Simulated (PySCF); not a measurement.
## Telling isomers of C$_{9}$H$_{11}$P apart by NMR

How the numbers were obtained: GFN2-xTB structure, shielding tensors at PBE0/pcSseg-1 (GIAO), in PySCF 2.14.0 with density-fitted response routines (no solvent model, non-relativistic Hamiltonian, one computed conformer, equivalent nuclei averaged).

Shifts are taken against calculated references (same method and geometry level): ¹H, ¹³C against TMS. Splittings of carbon signals by F and P are missing where no couplings were computed. Where no couplings were computed, multiplicities follow the n + 1 count of equivalent neighbours, and m marks all less simple cases (inequivalent or close neighbours, rings, F or P nearby). Shifts are as computed. Against solution values, carbons near 30 ppm lie about +3 ppm off and those near 130 ppm about +5 ppm. Of 1211 compounds with measured shifts, 218 miss one by over three times the rms of a fit or turn the order of signals round; such compounds aren't used in these exercises.

(1) Tabulate the signals of `Cc1cpccc1C1CC1`, `Cc1cccc(C2CC2)p1`, `Cc1ccpc(C2CC2)c1`, `C=Cc1c(C)ccpc1C`, `C=CPc1cccc(C)c1` and their relative energies.

(2) What is the quickest way to tell Cc1cpccc1C1CC1 from Cc1cccc(C2CC2)p1?

(3) What is the quickest way to tell Cc1cpccc1C1CC1 from Cc1ccpc(C2CC2)c1?

(4) What is the quickest way to tell Cc1cpccc1C1CC1 from C=CPc1cccc(C)c1?

Answers

(1) 
| SMILES | carbon types | δC | δH | E rel. (kcal/mol) |
| --- | --- | --- | --- | --- |
| Cc1cpccc1C1CC1 | 2×C 4×CH 2×CH2 1×CH3 | 164.8, 163.3, 150.1, 147.7, 139.2, 27.3, 20.7, 8.6 | 9.06 (m, 1H), 9.03 (m, 1H), 8.06 (m, 1H), 2.71 (s, 3H), 1.94 (m, 1H), 0.98 (m, 2H), 0.56 (m, 2H) | 1.8 |
| Cc1cccc(C2CC2)p1 | 2×C 4×CH 2×CH2 1×CH3 | 192.2, 180.3, 136.7, 134.8, 134.3, 28.1, 25.5, 22.9 | 7.83 (m, 1H), 7.80 (m, 1H), 7.62 (m, 1H), 2.84 (m, 3H), 1.93 (m, 1H), 1.38 (m, 2H), 1.01 (m, 2H) | 1.8 |
| Cc1ccpc(C2CC2)c1 | 2×C 4×CH 2×CH2 1×CH3 | 191.4, 165.7, 143.9, 138.5, 136.7, 26.4, 25.7, 22.7 | 9.04 (m, 1H), 7.90 (m, 1H), 7.76 (m, 1H), 2.62 (s, 3H), 1.92 (m, 1H), 1.40 (m, 2H), 1.02 (m, 2H) | 1.1 |
| C=Cc1c(C)ccpc1C | 3×C 3×CH 1×CH2 2×CH3 | 176.1, 165.1, 151.8, 148.9, 142.9, 138.1, 126.9, 28.6, 28.0 | 8.96 (m, 1H), 7.98 (m, 1H), 7.27 (m, 1H), 5.81 (m, 1H), 5.35 (m, 1H), 2.74 (m, 3H), 2.49 (s, 3H) | 1.2 |
| C=CPc1cccc(C)c1 | 2×C 5×CH 1×CH2 1×CH3 | 148.8, 143.7, 143.6, 137.7, 135.6, 134.8, 133.4, 126.3, 24.1 | 7.64 (m, 1H), 7.57 (m, 1H), 7.50 (m, 1H), 7.36 (m, 1H), 6.32 (m, 1H), 5.83 (m, 1H), 5.66 (m, 1H), 4.76 (m, 1H), 2.51 (s, 3H) | 0.0 |

Energies are electronic energies at PBE0/pcSseg-1 on these geometries, without zero-point or thermal terms, each for the one conformer computed, which needn't be the lowest.

(2) Both give the same number of carbon signals, with the same numbers of each carbon type, so the positions decide. The first has a substituted aromatic carbon (C) at 147.7 ppm, the second a substituted aromatic carbon (C) at 192.2 ppm. Their most deshielded carbons lie at 164.8 and 192.2 ppm. In the proton spectra the most deshielded non-exchanging signals are 9.06 (m, 1H) and 7.83 (m, 1H).

(3) Both give the same number of carbon signals, with the same numbers of each carbon type, so the positions decide. The first has a three-membered-ring carbon (CH2) at 8.6 ppm, the second a substituted aromatic carbon (C) at 191.4 ppm. Their most deshielded carbons lie at 164.8 and 191.4 ppm.

(4) Count the carbon signals: 8 against 9. The first has a three-membered-ring carbon (CH) at 20.7 ppm, the second a terminal =CH2 carbon at 126.3 ppm. Their most deshielded carbons lie at 164.8 and 148.8 ppm. In the proton spectra the most deshielded non-exchanging signals are 9.06 (m, 1H) and 7.64 (m, 1H).

Run times: 5 timed runs behind this (PBE0/pcSseg-1 NMR shielding; inputs of 21 atoms) took 1.9 to 2.6 min of wall time each (median 2 min), on one thread (processor not recorded).
